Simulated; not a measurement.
Program: an electronic-structure code. Geometries: PBE0-D4/def2-TZVP. ΔE: electronic, gas phase. CCSD(T)/CBS is the MP2 limit (def2-TZVPP, def2-QZVPP) plus CCSD(T) − MP2 in def2-TZVPP, frozen cores. Functionals use def2-TZVPP. HSE06 is defined as in plane-wave codes. For Ge outer-core shells are correlated without core-valence functions, which leaves a few kJ/mol of doubt a bond. Scalar relativity is left out up to krypton. One conformer a species, not always the lowest.

Consider the redistribution: `[CH3][Ge]([F])([F])[F]` + `C[O][Zn][OH]` → `[F][GeH]([F])[F]` + `C[O][Zn][O]C`.

`[CH3][Ge]([F])([F])[F]`:

Cartesian coordinates in Å:
```
C 0.718 -0.520 0.606
Ge -0.559 0.405 -0.472
F -1.019 1.923 0.177
F 0.006 0.738 -2.055
F -2.021 -0.463 -0.683
H 1.621 0.084 0.692
H 0.295 -0.691 1.596
H 0.958 -1.475 0.139
```

`C[O][Zn][OH]`:

```xyz
8

C    -0.640    1.413    0.025
O    -0.635    0.189   -0.655
Zn    0.439   -1.169   -0.320
O     1.531   -2.548   -0.167
H    -1.407    2.055   -0.422
H     0.317    1.947   -0.048
H    -0.883    1.307    1.092
H     1.279   -3.193    0.495
```

`[F][GeH]([F])[F]`:

```xyz
5

F     0.016    1.627    0.402
Ge    0.066   -0.017   -0.054
F    -1.455   -0.373   -0.744
F     0.160   -0.916    1.394
H     1.213   -0.321   -0.998
```

`C[O][Zn][O]C`:

```xyz
11

C    -0.509    1.744    2.053
O     0.334    0.673    1.730
Zn    0.121   -0.431    0.372
O    -0.051   -1.676   -0.865
C     0.473   -1.616   -2.163
H    -0.110    2.242    2.943
H    -0.568    2.496    1.255
H    -1.534    1.424    2.287
H     0.082   -0.770   -2.743
H     0.192   -2.533   -2.692
H     1.570   -1.553   -2.177
```

| level | ΔE (kJ/mol) |
| --- | --- |
| HSE06-D4 | 119.6 |
| BHLYP-D4 | 115.3 |
| BLYP | 110.1 |
| PBE0 | 118.8 |
| CAM-B3LYP | 113.6 |
| LC-ωPBE | 120.2 |
| SCS-MP2/def2-TZVPP | 120.9 |
| HF/CBS(def2) | 105.3 |

(1) What does CCSD(T)/CBS give? (Best estimate.)

Largest T1 diagnostic among the species: 0.017.

Answers

(1) The program gave: +127.4 kJ/mol. The listed levels differ from it by -7.8, -12.1, -17.3, -8.6, -13.8, -7.2, -6.5, -22.1 kJ/mol.

In def2-TZVPP, CCSD(T) changes the Hartree–Fock value by +15.7 kJ/mol (the triples alone add +0.9 kJ/mol) and MP2 by +23.0 kJ/mol. At CCSD(T), def2-SVP lies −36.5 kJ/mol from the extrapolated value and def2-TZVPP −5.4 kJ/mol. From BLYP to BHLYP (50 % exact exchange), in def2-TZVPP and without D4, ΔE moves by +3.5 kJ/mol.

Wall-clock times of runs on species here (5 to 11 atoms): LC-wPBE/def2-TZVPP single point (3 runs), 0.85 to 2.9 s each on 4 threads; PBE0-D4/def2-TZVPP single point (4 runs), 0.95 to 3.7 s each on 2 to 4 threads; CCSD(T)/def2-SVP single point (2 runs), 2.5 s each on 2 to 4 threads; MP2/def2-QZVPP single point (2 runs), 6.5 to 10 s each on 2 to 4 threads; CCSD(T)/def2-TZVPP single point (2 runs), 2.3 to 47 s each on 2 to 4 threads, plus one NVIDIA H100 GPU for one of the runs; PBE0-D4/def2-TZVP vibrational analysis (4 runs), 39 s to 3 min each on 2 to 4 threads. They ran on various AMD EPYC and Arm Neoverse processors (where recorded). Some hosts and some GPUs were shared, and the program was a development build.
